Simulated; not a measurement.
Values are calculated unless marked as measured or tabulated.
Species: the molybdenum ion Mo4+. Configuration: [Ar] 3d10 4s1 4p6 4d2 5d1 (not the ground configuration). Level of theory: non-relativistic Kohn-Sham, PBE, spin-polarised, spherical densities, point nucleus; open shells are filled with parallel spins first (spin-orbit coupling, left out, can overturn this in heavy ions); relativity is left out, which matters for an element this heavy (a radial shooting solver on a logarithmic mesh with Libxc functionals).

Normalised radial functions P(r) = r R(r), r in bohr:

r         4s down
0.001598   0.0458
0.002131   0.0597
0.002842   0.0772
0.003821   0.0995
0.005097   0.1254
0.006798   0.1549
0.009067   0.1859
0.01209    0.2142
0.01613    0.2323
0.02169    0.2279
0.02892    0.1862
0.03858    0.0937
0.05145   -0.0526
0.06862   -0.2286
0.09153   -0.3690
0.1231    -0.3712
0.1641    -0.1542
0.2189     0.2354
0.292      0.5686
0.3894     0.5362
0.5194     0.0273
0.6927    -0.6793
0.9314    -1.1026
1.242     -0.9744
1.657     -0.5394
2.21      -0.1831
2.947     -0.0347
3.931     -0.0031
5.285     -0.0001
7.049     0.0000
9.402     0.0000

4s down (empty): eigenvalue -115.30 eV, 3 radial nodes at r = 0.0469, 0.186, 0.525 bohr, <r> = 1.10 bohr, 90 % of the charge inside 1.58 bohr.

Cost: the run behind this took 0.22 s (wall time) on one thread (processor not recorded).
